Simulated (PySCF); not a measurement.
C₂H₆Cl₂Si, charge +1, doublet, geometry from GFN2-xTB (a state made from the parent by changing its charge; the spin is typed, not shown lowest); CASSCF(9,8)/6-31G (PySCF).

A correct input:

The PySCF input:
```python
from pyscf import gto, scf, mcscf
import numpy

mol = gto.Mole()
mol.atom = '''
    C     1.28031074   -1.62128130   -0.17886132
    Si   -0.01247346   -0.16449042    0.02997893
    C    -1.49804459   -1.25002580    0.70216661
    Cl    0.60220484    1.11496077    1.42924380
    Cl   -0.47080775    0.61780343   -1.74504585
    H     0.90772969   -2.35465290   -0.88664364
    H     2.19606892   -1.17633424   -0.55810483
    H     1.47087415   -2.09373200    0.77930478
    H    -2.32862589   -0.57172552    0.87669455
    H    -1.78095522   -1.99537953   -0.03405057
    H    -1.21781076   -1.73445863    1.63189785
'''
mol.basis = '6-31g'
mol.charge = 1
mol.spin = 1
mol.verbose = 4
mol.build()

mf = scf.ROHF(mol)
mf.kernel()
mc = mcscf.CASSCF(mf, 8, 9)
mc.fix_spin_(ss=0.75)
mc.kernel()
occ = numpy.linalg.eigvalsh(mc.fcisolver.make_rdm1(mc.ci, mc.ncas, mc.nelecas))[::-1]
ss = mc.fcisolver.spin_square(mc.ci, mc.ncas, mc.nelecas)[0]
print('natural occupations', occ.round(4), ' <S^2>', round(ss, 4))
```

It converges to -1286.74809 Eh.

Edit:
```diff
 mf.kernel()
-mc = mcscf.CASSCF(mf, 8, 9)
+mc = mcscf.CASSCF(mf, 70, 9)
 mc.fix_spin_(ss=0.75)
```

Q: Predict the outcome of the edited job.

A: The active space reaches past the basis. The run stops with an error: `AssertionError`.

Edit:
```diff
 mc.fix_spin_(ss=0.75)
+mc.max_cycle_macro = 1
 mc.kernel()
```

Q: What does the program do after this edit?

A: max_cycle_macro is too small. The run doesn't converge: `1-step CASSCF not converged,   1 macro ( 21 JK   4 micro) steps`.

Edit:
```diff
 mf.kernel()
-mc = mcscf.CASSCF(mf, 8, 9)
+mc = mcscf.CASSCF(mf, 8, 10)
 mc.fix_spin_(ss=0.75)
```

Q: What does the program do after this edit?

A: The active electrons leave an odd number for the core. The run stops with an error: `AssertionError`.
